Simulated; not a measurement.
Co(GeH3)(CO)4 (C₄H₃CoGeO₄). The state is a singlet with charge 0. Geometry r2SCAN-D4/def2-SVP.

```xyz
13

Co    0.623   -0.084   -0.139
Ge   -1.712    0.232    0.382
H    -1.855    1.153    1.605
H    -2.366   -1.124    0.696
H    -2.433    0.873   -0.816
C     2.340   -0.316   -0.522
O     3.449   -0.466   -0.769
C     0.658   -0.747    1.508
O     0.688   -1.178    2.574
C     0.574    1.680   -0.336
O     0.550    2.822   -0.467
C    -0.046   -1.094   -1.437
O    -0.472   -1.750   -2.280
```

(1) Estimate the orbital energies around the gap (eV) with LDA (SPW92)/def2-TZVP, PBE-D4/def2-SVP, PBE-D4/def2-TZVP, r2SCAN-D4/def2-TZVP, PBE0-D4/def2-TZVP.

## Answers

(1) 
```
orbital  LDA (SPW92)/def2-TZVP  PBE-D4/def2-SVP  PBE-D4/def2-TZVP  r2SCAN-D4/def2-TZVP  PBE0-D4/def2-TZVP
 HOMO−9                 -11.59           -11.20            -11.35               -11.77             -13.07
 HOMO−8                 -11.46           -11.06            -11.24               -11.71             -13.05
 HOMO−7                 -11.46           -11.06            -11.24               -11.71             -13.05
 HOMO−6                  -8.81            -8.56             -8.69                -9.06             -10.01
 HOMO−5                  -8.81            -8.56             -8.69                -9.05             -10.01
 HOMO−4                  -7.87            -7.44             -7.65                -7.94              -9.19
 HOMO−3                  -7.87            -7.44             -7.65                -7.93              -9.19
 HOMO−2                  -7.66            -7.27             -7.43                -7.65              -8.31
 HOMO−1                  -6.77            -6.34             -6.53                -6.73              -7.73
   HOMO                  -6.77            -6.34             -6.52                -6.73              -7.73
   LUMO                  -2.84            -2.38             -2.60                -2.49              -1.38
 LUMO+1                  -2.53            -2.11             -2.27                -2.17              -1.30
 LUMO+2                  -2.53            -2.11             -2.27                -2.17              -1.30
 LUMO+3                  -2.04            -1.58             -1.77                -1.62              -0.72
 LUMO+4                  -2.03            -1.57             -1.77                -1.62              -0.72
 LUMO+5                  -2.03            -1.57             -1.76                -1.55              -0.63
```

Cost: 5 timed runs behind this (inputs of 13 atoms) took 2.5 to 23 s of wall time each (median 5.5 s), on 4 threads of AMD EPYC 7R43. Among them: PBE-D4/def2-SVP single point, 2.5 s; PBE-D4/def2-TZVP single point, 5.5 s; r2SCAN-D4/def2-TZVP single point, 11 s; PBE0-D4/def2-TZVP single point, 23 s. Launch command: `dft run in.yaml --threads 4 --pin off --events-out ev --progress --plain --max-ram 4787MiB`. Each time covers all that its run computed. The hosts were shared, and the program was a development build.
